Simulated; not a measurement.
Consider the ligand exchange at a B–N bond: `C=NBC` + NH₃ → `CBN` + `C=N`.

Program: an electronic-structure code. Geometries: PBE0-D4/def2-TZVP. ΔE: electronic, gas phase. CCSD(T)/CBS adds triple-zeta CCSD(T) − MP2 to the extrapolated MP2 energy (def2 sets, frozen cores). This one scheme is used for every species. Functionals use def2-TZVPP. One conformer a species, not always the lowest.

`C=NBC`:

Cartesian coordinates in Å:
```
C 0.949 1.864 -0.073
N 0.526 0.722 -0.304
B 0.063 -0.530 -0.559
C -0.882 -1.293 0.441
H 1.890 2.031 0.461
H 0.399 2.755 -0.395
H 0.418 -1.024 -1.595
H -1.819 -1.558 -0.059
H -1.121 -0.725 1.342
H -0.423 -2.241 0.741
```

NH₃:

Cartesian coordinates in Å:
```
N -0.142 0.199 0.140
H -0.561 0.000 -0.761
H 0.817 0.473 -0.033
H -0.114 -0.672 0.654
```

`CBN`:

Z-matrix (Å, degrees):
```
C
B 1 1.568
H 1 1.095 2 110.4
H 1 1.096 2 110.3 3 116.2
H 1 1.094 2 114.3 3 -121.9
N 2 1.392 1 122.0 3 122.1
H 2 1.202 1 121.0 3 -57.9
H 6 1.005 2 123.2 1 180.0
H 6 1.007 2 123.1 1 -0.0
```

`C=N`:

Z-matrix (Å, degrees):
```
C
N 1 1.261
H 1 1.096 2 124.9
H 1 1.092 2 118.8 3 -180.0
H 2 1.021 1 111.0 3 -0.0
```

CCSD(T)/CBS gives -29.3 kJ/mol.

(1) Another level gave -20.2 kJ/mol. Which?
A. CAM-B3LYP/def2-TZVPP
B. CCSD(T)/def2-TZVPP
C. LDA (SPW92)/def2-TZVPP
D. r2SCANh-D4/def2-TZVPP

Largest T1 diagnostic among the species: 0.014.

Answers

(1) D. r2SCANh-D4 -20.2, CCSD(T)/def2-TZVPP -31.8, CAM-B3LYP -26.6, LDA (SPW92) -8.9 kJ/mol.

Leaving LDA and LC-ωPBE aside and taking each functional with its dispersion term where it has one, the values, not all of them listed here, spread over 16.6 kJ/mol, from ωB97X-V to PBE-D4. LDA lies +6.0 kJ/mol from PBE without D4. From BLYP to BHLYP (50 % exact exchange), in def2-TZVPP and without D4, ΔE moves by −13.0 kJ/mol.

CCSD(T)/CBS has its own doubt, a few kJ/mol and more with outer-core shells, so smaller differences from it don't rank the levels.

Wall-clock times of runs on species here (4 to 10 atoms): LC-wPBE/def2-TZVPP single point (2 runs), 0.75 to 1.4 s each; PBE0-D4/def2-TZVPP single point (4 runs), 0.46 to 1.8 s each; r2SCANh-D4/def2-TZVPP single point (4 runs), 1.2 to 3.4 s each; wB97X-V/def2-TZVPP single point (4 runs), 1.9 to 6 s each; CCSD(T)/def2-TZVPP single point (4 runs), 1.6 to 25 s each; PBE0-D4/def2-TZVP vibrational analysis (4 runs), 7.5 to 65 s each. They ran on 2 threads of AMD EPYC 7R13 or Intel Xeon 6975P-C (where recorded). Some hosts were shared, so the times are rough. The program was a development build.
